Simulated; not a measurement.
Reaction (redistribution): `O[B](Cl)[GaH2]` + `N=CC[SiH2][SiH3]` → `[SiH3][SiH2][CH2][GaH2]` + `N=CB(O)Cl`

Computed with an electronic-structure code on PBE0-D4/def2-TZVP structures; ΔE is electronic, products minus reactants. CCSD(T)/CBS is the MP2 limit (def2-TZVPP, def2-QZVPP) plus CCSD(T) − MP2 in def2-TZVPP, frozen cores. DFT in def2-TZVPP. B3LYP here is the variant with VWN-RPA as its local correlation; programs differ in this. For Ga outer-core shells are correlated without core-valence functions, which leaves a few kJ/mol of doubt a bond. Scalar relativity is left out up to krypton. One conformer a species, not always the lowest.

`O[B](Cl)[GaH2]`:

Cartesian coordinates in Å:
```
O 0.431 1.654 -0.402
B 0.073 0.367 -0.551
Cl -0.181 -0.259 -2.207
Ga -0.205 -0.944 1.059
H 0.522 2.137 -1.234
H 0.973 -1.835 1.598
H -1.613 -1.121 1.736
```

`N=CC[SiH2][SiH3]`:

Cartesian coordinates in Å:
```
N -1.546 -1.480 -1.160
C -1.706 -0.607 -0.259
C -0.925 -0.431 0.998
Si 0.350 0.966 0.822
Si 1.841 0.507 -0.923
H -0.794 -2.128 -0.910
H -2.491 0.138 -0.432
H -0.391 -1.350 1.257
H -1.585 -0.168 1.830
H -0.362 2.248 0.560
H 1.086 1.100 2.110
H 1.165 0.613 -2.241
H 2.379 -0.873 -0.770
H 2.979 1.465 -0.882
```

`[SiH3][SiH2][CH2][GaH2]`:

```xyz
13

Si   -0.259    1.693   -1.870
Si    0.164    0.703    0.208
C    -0.132   -1.148    0.196
Ga    0.256   -1.931    1.960
H     0.621    1.091   -2.910
H    -0.013    3.161   -1.835
H    -1.674    1.459   -2.268
H    -0.704    1.350    1.236
H     1.575    0.991    0.600
H     0.514   -1.598   -0.563
H    -1.176   -1.330   -0.074
H    -0.881   -2.009    3.040
H     1.710   -2.430    2.281
```

`N=CB(O)Cl`:

Cartesian coordinates in Å:
```
N -0.539 1.257 1.399
C 0.135 0.930 0.374
B 0.083 -0.455 -0.367
O 0.860 -0.648 -1.445
Cl -0.991 -1.733 0.223
H -1.138 0.479 1.690
H 0.815 1.689 -0.028
H 0.776 -1.519 -1.847
```

| level | ΔE (kJ/mol) |
| --- | --- |
| B3LYP-D4 | -41.1 |
| ωB97X-V | -41.6 |
| r2SCAN | -43.5 |
| PBE0 | -40.1 |
| MP2/def2-TZVPP | -51.4 |
| SCS-MP2/def2-TZVPP | -50.0 |
| CCSD/def2-TZVPP | -47.9 |
| CCSD(T)/def2-TZVPP | -48.2 |

**Question.** What does CCSD(T)/CBS give? (Estimate.)

**Answer.** The program gave: -48.1 kJ/mol. The listed levels differ from it by 7.0, 6.5, 4.6, 8.0, -3.3, -1.9, 0.2, -0.1 kJ/mol.

Largest T1 diagnostic among the species: 0.014.

From PBE to PBE0 (25 % exact exchange), in def2-TZVPP and without D4, ΔE moves by −3.6 kJ/mol.

CCSD(T)/CBS has its own doubt, a few kJ/mol and more with outer-core shells, so smaller differences from it don't rank the levels.

Wall-clock times of runs on species here (7 to 14 atoms): PBE0-D4/def2-TZVPP single point (4 runs), 1.6 to 4.9 s each; B3LYP-D4/def2-TZVPP single point (4 runs), 2 to 8 s each; wB97X-V/def2-TZVPP single point (4 runs), 3.4 to 13 s each; PBE0-D4/def2-TZVP relaxation (4 runs), 23 to 53 s each; PBE0-D4/def2-TZVP vibrational analysis (2 runs), 44 to 81 s each; CCSD(T)/def2-TZVPP single point (4 runs), 17 s to 14 min each. They ran on 4 threads of Arm Neoverse V1 (where recorded). Some hosts were shared with other jobs. The program was a development build.
